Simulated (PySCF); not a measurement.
Calculation: PySCF 2.14.0 with TPSSh-D3(BJ)/def2-TZVP // BP86-D3(BJ)/def2-SVP. All species are isolated molecules in the gas phase. One relaxed conformer stands for a flexible species; it need not be the lowest. 

Reference species: [Zr(F)4(H2O)] (neutral, multiplicity 1).

```json
{
  "HOMO–LUMO gap": "8.58 eV"
}
```

Changed species: [Zr(F)4(CH3OH)] (adduct with CH3OH; the reference has adduct with H2O).

Q: Give the shifts of the HOMO–LUMO gap.

A: the HOMO–LUMO gap decreases by 0.71 eV, to 7.87 eV.
